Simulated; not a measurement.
The numbers below are computed, except where a source is named.
Question: These are the eigenvalues of the occupied orbitals of an atom or ion with whole-number occupations (hartree). Level of theory: scalar-relativistic Kohn-Sham, LB94 model potential, spin-polarised, spherical densities, finite nucleus; Fermi nuclear charge, rms radius of each element as measured or else 0.836 A^(1/3) + 0.57 fm (a radial shooting solver on a logarithmic mesh with Libxc functionals).

| orbital | eigenvalue |
|---|---|
| 1s | -3636.049 |
| 2s | -665.2914 |
| 2p | -565.0325 |
| 3s | -165.6627 |
| 3p | -137.3002 |
| 3d | -110.0211 |
| 4s | -41.72907 |
| 4p | -32.47733 |
| 4d | -22.26205 |
| 4f | -11.11871 |
| 5s | -10.36585 |
| 5p | -7.62039 |
| 5d | -4.58934 |
| 6s | -3.49482 |

Which element is it, and in what charge state? The configuration may be excited. Open shells, if any, are filled with parallel spins first.

Answer: Z = 86, radon, charge +6: Rn6+ in [Hg]. The list shows which subshells hold electrons but not how many an open one holds; the 1s level, -3636 hartree, gives Z - s = 85.3 by -(Z - s)^2/2, which with screening and relativity narrows Z to a few neighbours, and the depths of the outer levels then fix element, charge and occupations together.

Timing: the calculation behind this needed 1.5 s of wall time on one thread (processor not recorded).
